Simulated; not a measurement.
Reactions of C₂H₆AlCl, SMILES `[CH3][Al]([CH3])[Cl]`.

Gas-phase electronic energies from the program, PBE0-D4/def2-TZVP geometries. CBS: MP2 limit from def2 TZ/QZ plus the TZ coupled-cluster correction, frozen cores. This one scheme is used for every species. def2 core potentials past Kr. For Br, Sn, Te outer-core shells are correlated without core-valence functions, which leaves a few kJ/mol of doubt a bond. Scalar relativity is left out up to krypton. Each species was taken in one conformer, which may not be the lowest. Close contacts that the SMILES don't draw, and that count in the energies: Cl···Al 2.50 Å in `[CH3][Al]([CH3])[CH2]Cl`; Cl···Al 2.55 Å in `[CH3][Al]([CH3])[O]BCl`.

(1) Order these by ΔE at CCSD(T)/CBS, lowest first. (Estimate.)
A. `[CH3][Al]([CH3])[Cl]` + HBr → `[CH3][Al]([Cl])[Br]` + CH₄
B. `[CH3][Al]([CH3])[Cl]` + `[OH][Sn][Cl]` → `C[O][Sn][Cl]` + `[CH3][AlH][Cl]`
C. `[CH3][Al]([CH3])[Cl]` + `CCl` → `[CH3][Al]([CH3])[CH2]Cl` + HCl
D. `[CH3][Al]([CH3])[Cl]` + CH₃NH₂ → `C[NH][Al]([CH3])[Cl]` + CH₄
E. `[CH3][Al]([CH3])[Cl]` + H₂Te → `[CH3][Al]([CH3])[TeH]` + HCl
F. `[CH3][Al]([CH3])[Cl]` + `N[SiH2][SiH3]` → `[CH3][Al]([SiH3])[Cl]` + `C[SiH2]N`
G. `[CH3][Al]([CH3])[Cl]` + `O=C/C=C\O` → `[CH3][Al-]1([CH3])[O]C=CC=[O+]1` + HCl
H. `[CH3][Al]([CH3])[Cl]` + `OBCl` → `[CH3][Al]([CH3])[O]BCl` + HCl

Largest T1 diagnostic: 0.018, for `O=C/C=C\O`.

Answers

(1) A (-170.4 kJ/mol), D (-99.3 kJ/mol), G (-81.7 kJ/mol), F (-8.4 kJ/mol), H (+11.7 kJ/mol), E (+43.7 kJ/mol), B (+93.6 kJ/mol), C (+167.2 kJ/mol).

Wall-clock times of runs on species here (2 to 17 atoms): PBE0-D4/def2-TZVP relaxation (21 runs), 0.65 s to 2.2 min each on 2 to 4 threads, plus one NVIDIA H100 GPU for 2 of the runs; PBE0-D4/def2-TZVP vibrational analysis (17 runs), 1.5 s to 3.4 min each on 2 to 4 threads. They ran on various AMD EPYC, Arm Neoverse and Intel Xeon processors (where recorded). Some hosts and some GPUs were shared, and the program was a development build.
